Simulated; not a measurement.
Results of a calculation; reference values are marked as such.
Sc V, configuration [Ne] 3s2 3p4.75 3d0.25 (fractional occupations, a model configuration).

Level of theory: scalar-relativistic Kohn-Sham, PBE, spin-polarised, spherical densities, finite nucleus; open shells are filled with parallel spins first; Fermi nuclear charge, rms radius 3.5459 fm (a radial shooting solver on a logarithmic mesh with Libxc functionals).

Energy parts (eV):
| part | energy |
|---|---|
| total | -20665.047 |
| kinetic | 20825.484 |
| electron-nucleus | -48173.011 |
| Hartree | 7698.768 |
| exchange-correlation | -1016.287 |

Orbitals (lengths in bohr, moments of r in powers of bohr):
\begin{tabular}{lrrrrr}
orbital & occ. & eigenvalue (eV) & <r^2> & <1/r> & <r^4> \\ \hline
1s up & 1 & -4455.387 & 0.007176 & 20.77 & 0.0001326 \\
1s down & 1 & -4454.939 & 0.007175 & 20.77 & 0.0001326 \\
2s up & 1 & -531.2394 & 0.1394 & 4.301 & 0.03431 \\
2s down & 1 & -530.7722 & 0.1392 & 4.301 & 0.03418 \\
2p up & 3 & -445.4184 & 0.1166 & 4.204 & 0.02812 \\
2p down & 3 & -444.7982 & 0.1165 & 4.204 & 0.02801 \\
3s up & 1 & -106.9445 & 1.214 & 1.363 & 2.298 \\
3s down & 1 & -104.5863 & 1.223 & 1.359 & 2.345 \\
3p up & 3 & -84.6226 & 1.369 & 1.256 & 3.074 \\
3p down & 1.75 & -82.3559 & 1.387 & 1.250 & 3.172 \\
3d up & 0.25 & -51.0724 & 1.760 & 1.027 & 5.924 \\
3d down & 0 & -49.1117 & 1.814 & 1.019 & 6.358 \\
\end{tabular}

The highest occupied level is 3d up at -51.072 eV. The density falls to 0.001 e/bohr^3 at r = 2.61 bohr. Spin moment in Bohr magnetons: 1.5. The electron density at the nucleus is 7302 e/bohr^3 (large components only).

Timing: the calculation behind this took 0.1 s of wall time on one thread (processor not recorded).
